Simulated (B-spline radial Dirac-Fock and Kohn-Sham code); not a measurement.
# Photoelectron lines of Bk⁷⁺ at 210 eV

System: Bk⁷⁺ in the configuration 1s2 2s2 2p6 3s2 3p6 3d10 4s2 4p6 4d10 4f14 5s2 5p6 5d10 5f4 6s2 6p6.

The computed values come from a B-spline atomic structure program: independent-particle photoionisation in a Dirac-Hartree-Slater potential with a Latter tail, all multipoles, thresholds from Dirac-Fock ΔSCF. The asymmetry parameter β is from the dipole term alone. Kinetic energies are from the vacuum level. Open shells are spread statistically over j, without multiplet splitting.

The last column is dσ/dΩ = σ/(4π) · [1 − (β/2) P₂(cos θ)] at θ = 0° from the beam of unpolarised light.

```
subshell  electrons  binding (eV)  kinetic (eV)  σ (kb)     β  dσ/dΩ (kb/sr)
   5f5/2       1.71         110.1         99.90    28.2  1.60          0.451
   5f7/2       2.29         108.2         101.8    29.5  1.44          0.656
      6s          2         158.8         51.20    43.3  0.15           3.18
   6p1/2          2         130.2         79.76    63.9  0.71           3.28
   6p3/2          4         112.5         97.47       ?     ?              ?
```

**Question.** What are σ and β for 6p3/2?

**Answer.** σ = 134 kb, the largest of all subshells and 45 % of the total, and β = -0.35, which gives dσ/dΩ = 12.5 kb/sr.
